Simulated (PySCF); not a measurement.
C4H10Zn, triplet, at a GFN2-xTB geometry (such geometries of metal compounds can be far from the true shape) (a higher spin typed on purpose: for a closed-shell molecule this is an excited state).

Here is a job for PySCF.
```python
from pyscf import gto, scf, dft

mol = gto.M(
    atom='''
Zn   -0.37528979    0.18243967    0.99339466
C     1.69930461   -0.68589563   -0.02525953
C     1.52989648   -2.16325062   -0.19280947
H     2.43563050   -0.40861454    0.72142499
H     1.83102170   -0.14668714   -0.95367365
H     0.73111761   -2.39310900   -0.89637408
H     1.31002125   -2.64887367    0.75799703
H     2.44888771   -2.61766265   -0.58457780
C    -1.18070437    0.43394040   -1.32714972
C    -0.78886695    1.80282015   -1.78750946
H    -2.24946250    0.30148551   -1.19762412
H    -0.73181495   -0.36987472   -1.89486316
H     0.29386078    1.91129168   -1.83095053
H    -1.19244613    2.57397888   -1.13126329
H    -1.17590079    1.99918975   -2.79556629
''',
    basis='def2-sv(p)',
    spin=2,
    verbose=3,
)

mf = dft.UKS(mol)
mf.xc = 'pbe0'
mf = mf.density_fit(auxbasis='def2-universal-jkfit')
mf.kernel()
mf.analyze()
```

Problem. What nuclear repulsion energy does DF-PBE0/def2-SV(P) run with PySCF give?

Solution. 295.4333 Eh

Problem. Give the number of basis functions at the level DF-PBE0/def2-SV(P).

Solution. 100

Problem. What dipole moment does DF-PBE0/def2-SV(P) give?

Solution. 1.08 D

Problem. What total energy does DF-PBE0/def2-SV(P) give?

Solution. -1936.8727 Eh

Problem. What is the computed HOMO energy (DF-PBE0/def2-SV(P))?

Solution. -4.54 eV

These values belong to the state on which the SCF converged, which isn't shown to be the lowest.

Problem. Roughly what does it cost on one core?

Solution. about 27 core-seconds (a rough figure).
